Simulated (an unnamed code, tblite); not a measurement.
Removing and adding an electron: InMe2(TeMe) (C₃H₉InTe). Total charge 0; singlet. Geometry: PBE-D4/def2-SVP. The unnamed code, gas phase; energy differences of separate SCF runs; the oxidised species was run as a doublet alone; the reduced species was run as a doublet alone.

```xyz
14

In    0.433    0.690    0.095
C    -1.443    0.702   -1.032
H    -1.213    0.798   -2.112
H    -2.056    1.570   -0.722
H    -2.015   -0.231   -0.869
C     1.793    2.366    0.427
H     1.227    3.315    0.500
H     2.494    2.436   -0.429
H     2.379    2.212    1.353
Te    1.187   -1.690    1.224
C    -0.492   -2.890    0.476
H    -1.378   -2.248    0.322
H    -0.716   -3.655    1.241
H    -0.200   -3.375   -0.473
```

In the def2 sets In, Te take a core potential; there is no spin–orbit coupling. The xTB rows come from tblite. B3LYP takes the VWN-RPA correlation. Correlated methods freeze 11 core orbitals; core or outer-core shells of In, Te are correlated, in sets that lack core-valence functions. The rows differ in basis, and correlated rows in double-zeta sets carry the largest basis error. HOMO above LUMO, or a gap near zero within one spin, warns that the state may not be the lowest or that an electron is smeared out.

| level | −HOMO (eV) | vertical IE (eV) | −LUMO (eV) | vertical EA (eV) | HOMO–LUMO gap (eV) | IE − EA (eV) | remarks |
| --- | --- | --- | --- | --- | --- | --- | --- |
| GFN1-xTB | 9.78 | 12.63 | 6.16 | 3.84 | 3.63 | 8.79 | – |
| GFN2-xTB | 9.59 | 12.37 | 6.36 | 3.81 | 3.22 | 8.56 | – |
| HF/def2-SVP | – | 6.84 | – | – | – | – | – |
| PBE-D4/def2-TZVP | 4.99 | 7.71 | 1.74 | – | 3.26 | – | gap within one spin near zero (+1 doublet) |
| PBE-D4/def2-TZVPD | 5.01 | – | 1.76 | 0.03 | 3.25 | – | HOMO above zero (-1 doublet) |
| B3LYP-D4/def2-TZVP | 5.75 | 7.82 | 1.31 | – | 4.44 | – | – |
| B3LYP-D4/def2-TZVPD | 5.76 | – | 1.33 | -0.01 | 4.43 | – | HOMO above zero (-1 doublet) |
| PBE0-D4/def2-TZVP | 5.95 | 7.74 | 1.07 | – | 4.88 | – | – |
| PBE0-D4/def2-TZVPD | 5.96 | – | 1.08 | -0.11 | 4.88 | – | HOMO above zero (-1 doublet) |
| MP2/def2-SVP | – | 7.62 | – | – | – | – | – |
| CCSD/def2-SVP | – | 7.53 | – | – | – | – | – |
| CCSD(T)/def2-SVP | – | 7.56 | – | – | – | – | – |

   A HOMO above zero means that the electron is unbound at that level or that self-interaction error raises the level; the energy of removing that electron tells which. Raw xTB energy differences between charge states are shifted by several eV; the methods need an empirical correction for them. A negative affinity means that the extra electron isn't bound; its size then hangs on the basis.

Cost (inputs of 14 atoms, on AMD EPYC 7R13), for example: PBE-D4/def2-TZVPD single point in the unnamed code (2 runs), 4.5 to 5 s each on one NVIDIA H100 GPU, with 2 threads; PBE0-D4/def2-TZVPD single point in the unnamed code (2 runs), 4.3 to 8.5 s each on one NVIDIA H100 GPU, with 2 threads; CCSD(T)/def2-SVP single point in the unnamed code (2 runs), 6.5 to 8.5 s each on one NVIDIA H100 GPU, with 2 threads; PBE0-D4/def2-TZVP single point in the unnamed code (2 runs), 8 to 17 s each on 2 threads; B3LYP-D4/def2-TZVP single point in the unnamed code (2 runs), 7.5 to 20 s each on 2 threads. This isn't a like-for-like benchmark. The hosts and some GPUs were shared, so the times are rough. The unnamed code was a development build.
